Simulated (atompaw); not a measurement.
**Building the PAW (atompaw) potential for europium (Eu) (PBE, scalar-relativistic).**

atompaw 4.2.0.5 was run on this input:

```
Eu 63
GGA-PBE scalarrelativistic loggrid 2001 logderivrange -6 5 276
6 6 5 4 0 0
6 0 1
6 1 0
5 2 1
4 3 6
0 0 0
c
c
c
c
v
v
c
c
c
v
v
c
c
v
c
2
2.50 2.05 2.00 1.45
n
n
y
2.25
n
custom rrkj vanderbiltortho besselshape
3 0 ultrasoft
2.10
2.45
2.10
2.50
2.50
2.50
PWSCFOUT
UPFDX 0.0125d0 UPFXMIN -7.d0 UPFZMESH 63.d0
END
```

Command:

```bash
atompaw < Eu.input > Eu.log
```

Output (summary file):

```
Completed calculations for Eu (AE)

 Exchange-correlation type: GGA, Perdew-Burke-Ernzerhof

 Radial integration grid is logarithmic
 r0 =   1.0731559E-04 h =   6.7608823E-03   n =      2001 rmax =   8.0000000E+01

 Scalar relativistic calculation

 AEatom converged in  38 iterations
   nz     =  63.00
   delta  =       1.283297973373E-14

 All Electron Orbital energies:
  n  l      occupancy      energy
  1  0      2.0000000E+00 -3.5561592E+03
  2  0      2.0000000E+00 -5.8476971E+02
  3  0      2.0000000E+00 -1.2948885E+02
  4  0      2.0000000E+00 -2.6492628E+01
  5  0      2.0000000E+00 -4.0055789E+00
  6  0      1.0000000E+00 -6.7231627E-01
  2  1      6.0000000E+00 -5.2107147E+02
  3  1      6.0000000E+00 -1.0966947E+02
  4  1      6.0000000E+00 -1.9963455E+01
  5  1      6.0000000E+00 -2.4181976E+00
  6  1      0.0000000E+00 -4.1826399E-01
  3  2      1.0000000E+01 -8.3183620E+01
  4  2      1.0000000E+01 -1.0867045E+01
  5  2      1.0000000E+00 -6.2183240E-01
  4  3      6.0000000E+00 -1.0754977E+00

 Total energy
   Total                    :   -21687.39577535567878

 ---
 Completed calculations for Eu (SC)

 Exchange-correlation type: GGA, Perdew-Burke-Ernzerhof

 Radial integration grid is logarithmic
 r0 =   1.0731559E-04 h =   6.7608823E-03   n =      2001 rmax =   8.0000000E+01

 Scalar relativistic calculation

 SCatom converged in   4 iterations
   nz     =  63.00
   delta  =       1.522187988823E-16

 Valence Electron Orbital energies:
  n  l      occupancy      energy
   5  0      2.0000000E+00 -4.0055789E+00
   6  0      1.0000000E+00 -6.7231627E-01
   5  1      6.0000000E+00 -2.4181976E+00
   6  1      0.0000000E+00 -4.1826399E-01
   5  2      1.0000000E+00 -6.2183240E-01

 Total energy
   Total                    :   -21687.39577533413831
   Valence                  :     -541.41044574549255

 PAW parameters:
       lmax =            2
         rc =    2.5103281811220857
        irc =         1489
   rc_shape =    2.0633660367273396
    rc_vloc =    2.0083102418281773
    rc_core =    1.4517226081481027
   Vloc: Non norm-conserving form with l= 3;e=   0.0000E+00
   Projector type: RRKJ pseudization + Vanderbilt ortho.
   Bessel compensation charge shape zeroed at   2.0634E+00

 Number of basis functions     6
 No.   n  nodes  l      Energy         Cp coeff         Occ
  1    5    4    0   -0.4005579E+01 -0.3051488E+00  0.2000000E+01
  2    6    5    0   -0.6723163E+00 -0.8840047E+00  0.1000000E+01
  3    5    3    1   -0.2418198E+01 -0.7973171E+00  0.6000000E+01
  4    6    4    1   -0.4182640E+00 -0.2490798E+01  0.0000000E+00
  5    5    2    2   -0.6218324E+00 -0.2052538E+01  0.1000000E+01
  6  999    3    2    0.2250000E+01 -0.1213633E+00  0.0000000E+00

 Eigenvalues of overlap operator (in the basis of projectors):
    1        3.46522023E-02
    2        7.47852869E-02
    3        7.84334575E-02
    4        2.86361102E+01
    5        3.08492427E+01
    6        9.88049108E+01

 Orbital leakage outside PAW augmentation regions
   orb  is_core?  %out_of_sphere
   1 0    T           0.00
   2 0    T           0.00
   3 0    T           0.00
   4 0    T           0.00
   5 0    F           1.74
   6 0    F          86.02
   2 1    T          -0.00
   3 1    T           0.00
   4 1    T           0.00
   5 1    F           6.42
   6 1    F          94.52
   3 2    T           0.00
   4 2    T           0.00
   5 2    F          44.82
   4 3    T           1.26

 Summary of PAW energies
   Total valence energy     :   -541.41057774950752
   Smooth energy            :    229.01868695593032
   One center               :   -770.42926470543784
   Smooth kinetic           :     26.79390249336481
   Vloc energy              :    197.50522579204937
   Smooth exch-corr         :    -22.19397683936090
   One-center xc            :   -460.80403153737194
```

The run took about 13 s on one core of a shared server CPU.
